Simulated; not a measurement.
Species: V3+. Configuration: [Ar] 3d2. Method: non-relativistic Kohn-Sham, SCAN, spin-polarised, spherical densities, point nucleus; open shells are filled with parallel spins first; meta-GGA in the generalised Kohn-Sham scheme; computed with a radial shooting solver on a logarithmic mesh with Libxc functionals.

Normalised radial functions P(r) = r R(r), r in bohr:

r	2p up	3s down	3p down
0.005056	0.0090	0.1074	0.0033
0.007247	0.0180	0.1462	0.0066
0.01039	0.0357	0.1942	0.0130
0.01501	0.0707	0.2501	0.0258
0.02151	0.1350	0.3030	0.0492
0.03083	0.2498	0.3355	0.0908
0.0442	0.4429	0.3166	0.1604
0.06335	0.7388	0.2063	0.2652
0.0908	1.1352	-0.0222	0.3995
0.1301	1.5574	-0.3333	0.5226
0.1865	1.8337	-0.5774	0.5420
0.2674	1.7525	-0.5104	0.3348
0.3832	1.2625	0.0054	-0.1459
0.5493	0.6212	0.7420	-0.7366
0.7936	0.1793	1.1481	-1.0760
1.138	0.0268	0.9150	-0.9200
1.63	0.0015	0.4146	-0.4860
2.337	0.0000	0.0954	-0.1449
3.35	0.0000	0.0089	-0.0202

2p up: eigenvalue -542.71 eV, 0 radial nodes, <r> = 0.275 bohr, 90 % of the charge inside 0.451 bohr. 3s down: eigenvalue -103.46 eV, 2 radial nodes at r = 0.0882, 0.382 bohr, <r> = 0.946 bohr, 90 % of the charge inside 1.41 bohr. 3p down: eigenvalue -76.718 eV, 1 radial node at r = 0.349 bohr, <r> = 0.998 bohr, 90 % of the charge inside 1.52 bohr.

Empty levels of this run are not shown, since the potential may be unsettled where no density lies.

The calculation behind this took 0.12 s on one thread (processor not recorded).
